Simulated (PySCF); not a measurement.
**Computed vibrations of [Tl(CCH)2]−**

[Tl(CCH)2]− (singlet). PySCF 2.14.0, RKS PBE0, Tl def2-SVP with ECP60, C def2-SVP, H def2-SVP; non-relativistic Hamiltonian with scalar-relativistic core potentials where named; density fitting; no spin-orbit coupling. Central differences of gradients.

```xyz
7

Tl    0.0000    0.0000    0.0000
C     0.0000    0.0000    2.8130
C     0.0000    0.0000    4.0535
H     0.0000    0.0000    5.1315
C     0.0000    0.0000   -2.8130
C     0.0000    0.0000   -4.0535
H     0.0000    0.0000   -5.1315
```

Run from Python with OMP_NUM_THREADS=2. Where DIIS fails, smearing, a level shift and second-order steps follow.
It took 26 s on 2 threads of Arm Neoverse V2, with other jobs on the host.

(1) What are the harmonic wavenumbers and infrared intensities?

(2) Is this a minimum?

Answers

(1) Modes are labelled in D∞h; negative numbers are unstable modes, those under 60 cm⁻¹ near the noise; a finer grid moves soft modes by up to 10 cm⁻¹.
```csv
cm⁻¹,km/mol,symmetry
-155,–,πu
-155,–,πu
-47,–,πg
-47,–,πg
-22,–,πu
-22,–,πu
108,319.7,σu+
197,0.0,σg+
644,0.0,πg
644,0.0,πg
644,102.2,πu
644,102.2,πu
1980,0.0,σg+
1980,1.0,σu+
3422,0.0,σg+
3422,0.1,σu+
```

(2) No: 4 unstable (and 2 more above −25 cm⁻¹, within the noise); the lowest moves the atoms so:
```
Tl  -0.01 -0.05  0.00
C    0.10  0.48  0.00
C   -0.01 -0.04  0.00
H   -0.10 -0.49  0.00
C    0.10  0.48  0.00
C   -0.01 -0.04  0.00
H   -0.10 -0.49  0.00
```
